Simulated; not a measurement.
Process, species as SMILES: Cl[SiH](Cl)N[SiH](Cl)Cl + 6 [H][H] (H2) -> 4 Cl (HCl) + N (NH3) + 2 [SiH4] (SiH4)
Geometries: B3LYP-D3(BJ)/def2-TZVP minima from the program, one conformer each, not searched for the lowest.

Property: energy of full hydrogenation (electronic energy difference), in kJ/mol. Valence correlation only, unless marked. No spin-orbit coupling. Non-relativistic. CBS(X,Y): correlation extrapolated as X^-3; Hartree-Fock from the larger set.

```csv
level,program,energy of full hydrogenation (kJ/mol)
SVWN5/def2-TZVPD,unnamed code,379.1
PBE/def2-TZVPD,unnamed code,___
revPBE/def2-TZVPD,unnamed code,345.2
B3LYP-D3(BJ)/def2-TZVPD,unnamed code + dftd3,393.6
B3LYP/def2-TZVPD,unnamed code,342.9
PBE0/def2-QZVPP,unnamed code,357.8
r2SCANh/def2-TZVPD,unnamed code,412.1
LC-wPBE-D4/def2-TZVPD,unnamed code + dftd4,395.6
B2GP-PLYP-D3(BJ)/def2-TZVPD,unnamed code + dftd3,428.1
B2GP-PLYP-D4/def2-TZVPD,unnamed code + dftd4,412.6
RPA@PBE/cc-pV(T+d)Z,unnamed code,___
RPA@PBE/cc-pV(Q+d)Z,unnamed code,___
CCSD/STO-3G,unnamed code,508.0
CCSD/cc-pV(D+d)Z,unnamed code,270.6
"CCSD(T)/CBS(cc-pV(T+d)Z,cc-pV(Q+d)Z)",unnamed code,___
```

Problem. Complete the blanks.

Solution. 
- PBE/def2-TZVPD, energy of full hydrogenation (kJ/mol): 359.8
- RPA@PBE/cc-pV(T+d)Z, energy of full hydrogenation (kJ/mol): 353.2
- RPA@PBE/cc-pV(Q+d)Z, energy of full hydrogenation (kJ/mol): 370.1
- CCSD(T)/CBS(cc-pV(T+d)Z,cc-pV(Q+d)Z), energy of full hydrogenation (kJ/mol): 413.9
